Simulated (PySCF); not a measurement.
C2H4N (SMILES [CH-]1CN1), charge -1, singlet, geometry from GFN2-xTB (in this run its highest filled SCF level lies above zero, so its values depend strongly on the basis, on diffuse functions most of all); BLYP/STO-3G (PySCF).

The PySCF input:
```python
from pyscf import gto, scf, dft

mol = gto.M(
    atom='''
C    -0.160795   -0.431240    0.824969
N    -0.046902    0.846065    0.038230
C    -0.061193   -0.431578   -0.659590
H     0.898577    1.261865    0.003894
H    -0.963438   -0.593265   -1.266615
H     0.877753   -0.710369    1.244313
H     0.847354   -0.703781   -1.241476
''',
    basis='sto-3g',
    charge=-1,
    spin=0,
    verbose=5,
)

mf = dft.RKS(mol)
mf.xc = 'blyp'
mf.kernel()
```

Problem. What does PySCF print? Leave out banner, timings and long lists.

Solution. 
```
PySCF version 2.14.0

[INPUT] verbose = 5
[INPUT] max_memory = 4000
[INPUT] num. atoms = 7
[INPUT] num. electrons = 24
[INPUT] charge = -1
[INPUT] spin (= nelec alpha-beta = 2S) = 0
[INPUT] symmetry False subgroup None
[INPUT] Mole.unit = angstrom
[INPUT] Symbol           X                Y                Z      unit          X                Y                Z       unit  Magmom
[...]
[INPUT] ---------------- BASIS SET ----------------
[INPUT] l, kappa, [nprim/nctr], expnt,             c_1 c_2 ...
[INPUT] C
[...]
                                13.045096         0.53532814
                                3.5305122         0.44463454
[...]
                                0.6834831         0.39951283
                                0.2222899         0.70011547
[...]
                                0.6834831         0.60768372
                                0.2222899         0.39195739
[INPUT] H
[...]
                                0.62391373        0.53532814
                                0.1688554         0.44463454
[INPUT] N
[...]
                                18.052312         0.53532814
                                4.8856602         0.44463454
[...]
                                0.8784966         0.39951283
                                0.2857144         0.70011547
[...]
                                0.8784966         0.60768372
                                0.2857144         0.39195739

nuclear repulsion = 68.6224773272204
number of shells = 13
number of NR pGTOs = 57
number of NR cGTOs = 19
basis = sto-3g
ecp = {}

******** <class 'pyscf.dft.rks.RKS'> ********
method = RKS
initial guess = minao
damping factor = 0
level_shift factor = 0
DIIS = <class 'pyscf.scf.diis.CDIIS'>
diis_start_cycle = 1
diis_space = 8
diis_damp = 0
SCF conv_tol = 1e-09
SCF conv_tol_grad = None
SCF max_cycles = 50
direct_scf = True
direct_scf_tol = 1e-13
XC library pyscf.dft.libxc version 7.1.2
    S. Lehtola, C. Steigemann, M. J. T. Oliveira, and M. A. L. Marques,  SoftwareX 7, 1–5 (2018)
XC functionals = blyp
    A. D. Becke,  Phys. Rev. A 38, 3098 (1988)
    C. Lee, W. Yang, and R. G. Parr,  Phys. Rev. B 37, 785 (1988)
    B. Miehlich, A. Savin, H. Stoll, and H. Preuss,  Chem. Phys. Lett. 157, 200 (1989)
radial grids:
    Treutler-Ahlrichs [JCP 102, 346 (1995); DOI:10.1063/1.469408] (M4) radial grids

becke partition: Becke, JCP 88, 2547 (1988); DOI:10.1063/1.454033
pruning grids: <function nwchem_prune>
grids dens level: 3
symmetrized grids: False
atomic radii adjust function: <function treutler_atomic_radii_adjust>
small_rho_cutoff = 0
Set gradient conv threshold to 3.16228e-05
Initial guess from minao.
atom C rad-grids = 75, ang-grids = [ 50  50  50  50  50  50  50  50  50  50  50  50  50  50  50  50  50  50
  50  50  50  50  86  86  86  86  86  86  86  86  86  86 266 266 266 266
 266 266 302 302 302 302 302 302 302 302 302 302 302 302 302 302 302 302
 302 302 302 302 266 266 266 266 266 266 266 266 266 266 266 266 266 266
 266 266 266]
atom N rad-grids = 75, ang-grids = [ 50  50  50  50  50  50  50  50  50  50  50  50  50  50  50  50  50  50
  50  50  50  50  50  86  86  86  86  86  86  86  86  86  86 266 266 266
 266 266 266 266 302 302 302 302 302 302 302 302 302 302 302 302 302 302
 302 302 302 302 302 302 266 266 266 266 266 266 266 266 266 266 266 266
 266 266 266]
atom H rad-grids = 50, ang-grids = [ 50  50  50  50  50  50  50  50  50  50  50  50  50  50  50  86  86  86
  86 266 266 266 266 266 302 302 302 302 302 302 302 302 302 302 302 302
 302 266 266 266 266 266 266 266 266 266 266 266 266 266]
tot_boxes 1872, boxes in each direction [10 10 11]
Padding 6 grids
tot grids = 81376
nelec by numeric integration = 22.856530067449643
E1 = -312.2898071638705  E2 = 111.92907625752792  Ecoul = 131.04916305163943  Exc = -19.120086794111497
init E= -131.738253579122
cond(S) = 10.549974980119796
[...]
  mo_energy =
[-13.92927581  -9.77370428  -9.73929185  -0.87144814  -0.59902394
[...]
  -0.16098325  -0.09020019  -0.01692509   0.09583016   0.11006849
   0.20227329   0.32284016   0.56860872   0.57474382   0.65856019
   0.67901766   0.74526704   0.76460944   0.82815164]
nelec by numeric integration = 23.999999111228213
E1 = -320.5285643897486  E2 = 120.58564679092154  Ecoul = 140.2329604378803  Exc = -19.64731364695877
cycle= 3 E= -131.320440271607  delta_E= -0.117  |g|= 0.102  |ddm|= 1.22
[...]
  mo_energy =
[-13.47169879  -9.45827861  -9.25808123  -0.50043889  -0.24595913
  -0.16972927  -0.10039599  -0.02822503   0.08555779   0.09806199
   0.19221459   0.3226254    0.55497007   0.56744458   0.64581281
   0.66374622   0.73239201   0.75907959   0.81185241]
nelec by numeric integration = 23.999999069247533
E1 = -320.8204485210483  E2 = 120.87420621975863  Ecoul = 140.53528825864953  Exc = -19.661082038890893
cycle= 4 E= -131.323764974069  delta_E= -0.00332  |g|= 0.0187  |ddm|= 0.178
[...]
  mo_energy =
[-13.46805675  -9.45058799  -9.25964233  -0.49693905  -0.24449476
  -0.16877522  -0.09909683  -0.02651219   0.08736497   0.09982845
   0.19417886   0.32345899   0.55674083   0.56777584   0.64796163
   0.66600633   0.73443275   0.75921032   0.81435982]
nelec by numeric integration = 23.999999087727183
E1 = -320.75164247857384  E2 = 120.80528343128677  Ecoul = 140.4628652048006  Exc = -19.657581773513837
cycle= 5 E= -131.323881720067  delta_E= -0.000117  |g|= 0.00284  |ddm|= 0.0327
[...]
  mo_energy =
[-13.4693649   -9.45040742  -9.2586723   -0.49733004  -0.24456795
  -0.1687453   -0.09914691  -0.02665471   0.08716369   0.09981192
   0.19388026   0.32381498   0.5567091    0.56781415   0.64777635
   0.66580111   0.73415812   0.75940083   0.81452681]
nelec by numeric integration = 23.999999090918152
E1 = -320.7549190928917  E2 = 120.80855762222839  Ecoul = 140.46654538595953  Exc = -19.657987763731143
cycle= 6 E= -131.323884143443  delta_E= -2.42e-06  |g|= 0.00156  |ddm|= 0.00711
[...]
  mo_energy =
[-13.46886054  -9.45060663  -9.25906713  -0.49728303  -0.2445212
  -0.16876449  -0.09919504  -0.02669845   0.0871908    0.09977906
   0.19403615   0.32366398   0.55671509   0.56784479   0.64777758
   0.66572563   0.73422441   0.75926818   0.81436747]
nelec by numeric integration = 23.999999088397548
E1 = -320.75453868547197  E2 = 120.80817640867775  Ecoul = 140.46602377370732  Exc = -19.657847365029568
cycle= 7 E= -131.323884949574  delta_E= -8.06e-07  |g|= 8.14e-05  |ddm|= 0.00241
[...]
  mo_energy =
[-13.46889351  -9.45060496  -9.25906666  -0.49730051  -0.24452498
  -0.16877147  -0.09919739  -0.02669735   0.08718477   0.09977584
   0.19402492   0.32366018   0.55670706   0.56782905   0.64776539
   0.665738     0.73421594   0.75926281   0.81436466]
nelec by numeric integration = 23.99999908843545
E1 = -320.75461208229126  E2 = 120.80824980222347  Ecoul = 140.46610509932677  Exc = -19.657855297103293
cycle= 8 E= -131.323884952847  delta_E= -3.27e-09  |g|= 6.14e-06  |ddm|= 0.000213
[...]
  mo_energy =
[-13.46889244  -9.45060494  -9.25906562  -0.49729933  -0.24452531
  -0.1687708   -0.09919629  -0.02669712   0.08718552   0.09977595
   0.19402512   0.32365939   0.55670729   0.56782945   0.6477663
   0.6657375    0.73421612   0.75926416   0.81436503]
nelec by numeric integration = 23.999999088438273
E1 = -320.75461307537387  E2 = 120.80825079528495  Ecoul = 140.46610612561537  Exc = -19.657855330330417
cycle= 9 E= -131.323884952869  delta_E= -2.11e-11  |g|= 9.9e-07  |ddm|= 2.07e-05
[...]
  mo_energy =
[-13.46889223  -9.450605    -9.25906547  -0.49729913  -0.24452515
  -0.16877073  -0.0991964   -0.02669711   0.08718552   0.09977605
   0.19402514   0.32365935   0.55670734   0.56782963   0.64776637
   0.66573748   0.73421628   0.759264     0.81436503]
nelec by numeric integration = 23.999999088436695
E1 = -320.7546123924165  E2 = 120.8082501123275  Ecoul = 140.46610540974862  Exc = -19.657855297421126
Extra cycle  E= -131.323884952869  delta_E= -8.53e-14  |g|= 7.59e-07  |ddm|= 5.6e-06
converged SCF energy = -131.323884952869
```
